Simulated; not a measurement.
Reaction (ligand exchange at a Ga–C bond): `FC(I)[CH2][GaH2]` + `O[SiH](S)Cl` → `S[SiH](Cl)[O][GaH2]` + `CC(F)I`

Isolated molecules relaxed with PBE0-D4/def2-TZVP; ΔE leaves out vibrations. CBS: MP2 limit from def2 TZ/QZ plus the TZ coupled-cluster correction, frozen cores. Functionals use def2-TZVPP. Elements past krypton have def2 core potentials. For Ga, I outer-core shells are correlated without core-valence functions, which leaves a few kJ/mol of doubt a bond. Scalar relativity is left out up to krypton. Each species was taken in one conformer, which may not be the lowest. Close contacts that the SMILES don't draw, and that count in the energies: Ga···I 3.02 Å in `FC(I)[CH2][GaH2]`.

| level | ΔE (kJ/mol) |
| --- | --- |
| PBE0-D4 | -89.0 |
| PBE-QIDH | -95.4 |
| HF/def2-QZVPP | -133.8 |
| MP2/def2-QZVPP | -94.7 |

Question: What does CCSD(T)/CBS give? (Estimate.)

Answer: Computed: -92.7 kJ/mol. The listed levels differ from it by 3.7, -2.7, -41.1, -2.0 kJ/mol.

Question: What do rigid-rotor, harmonic-oscillator terms from PBE0-D4/def2-TZVP frequencies (298.15 K, 1 bar) make of the CCSD(T)/CBS value? (Best estimate.)

Answer: the program gave: ΔZPE = +3.1 kJ/mol, ΔH = -89.3 kJ/mol, ΔS = 15 J/(mol·K), ΔG = -93.9 kJ/mol. Modes under 50 cm⁻¹ make the entropy rough.

Largest T1 diagnostic among the species: 0.013.

In def2-TZVPP, CCSD(T) changes the Hartree–Fock value by +32.7 kJ/mol (the triples alone add +5.3 kJ/mol) and MP2 changes it by +34.1 kJ/mol. At CCSD(T), def2-SVP lies −20.8 kJ/mol from the extrapolated value and def2-TZVPP −6.2 kJ/mol.

CCSD(T)/CBS has its own doubt, a few kJ/mol and more with outer-core shells, so smaller differences from it don't rank the levels.

Wall times of runs on species here (7 to 10 atoms): PBE0-D4/def2-TZVPP single point (4 runs), 3.4 to 7.5 s each on 2 to 4 threads; CCSD(T)/def2-TZVPP single point (4 runs), 9.5 s to 4 min each on 2 to 4 threads, plus one NVIDIA H100 GPU for one of the runs. They ran on various AMD EPYC and Arm Neoverse processors (where recorded). Some hosts and some GPUs were shared, and the program was a development build.
